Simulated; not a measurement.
Input (HF/def2-TZVP):

Input:
```yaml
crystal:
  periodic: [false, false, false]
  atoms:
    - {symbol: Sn, position_ang: [-0.00000000, -0.00000000, -0.29954676]}
    - {symbol: F, position_ang: [0.00000000, 0.00000000, 1.66414866]}
basis:
  gaussian:
    orbitals: def2-TZVP
hamiltonian:
  xc: {name: HF}
magnetization: {spin_polarized: true, initial_magnetization: 1}
relax: {f_tol: 0.003, max_steps: 100}
```

End of the output:

```
mean field -8513.45130305 eV, -312.8635647626 hartree, gradient 2.1e-5 eV, S^2 0.766614; 0 other end points of the search recorded, 0 dependent functions left out
the calculation of the forces begins
reference -8513.45130305 eV, -312.8635647626 hartree; 16, 15 occupied and 65, 66 virtual orbitals, 725 factors
relax step   5: F+E_penalty+E_count = -8513.45130305 eV  Δ(F+E_penalty+E_count) = -3.263e-7 eV  max|allowed force component| = 6.778e-7 eV/Å  Δτ_max = 0.0001 Å  (44 SCF iters, accepted)
integrals: 0.02 GiB planned
725 factors; their error is unknown
mean field: 0.16 GiB planned
mean field evaluation 64: about -8513.0632 eV, gradient 4.0e-2 eV
mean field -8513.45130305 eV, -312.8635647626 hartree, gradient 2.1e-5 eV, S^2 0.766614; 1 other end points of the search recorded, 0 dependent functions left out
the calculation of the forces begins
reference -8513.45130305 eV, -312.8635647626 hartree; 16, 15 occupied and 65, 66 virtual orbitals, 725 factors
Total energy: -8513.45130305 eV, -312.8635647626 hartree
Atom 0 at     0.000000     0.000000    -0.280384 Å, force     0.000000     0.000000    -0.000001 eV/Å
Atom 1 at    -0.000000    -0.000000     1.644986 Å, force    -0.000000    -0.000000     0.000001 eV/Å
Dipole moment:    -0.000000     0.000000    -0.584218 e Å
```
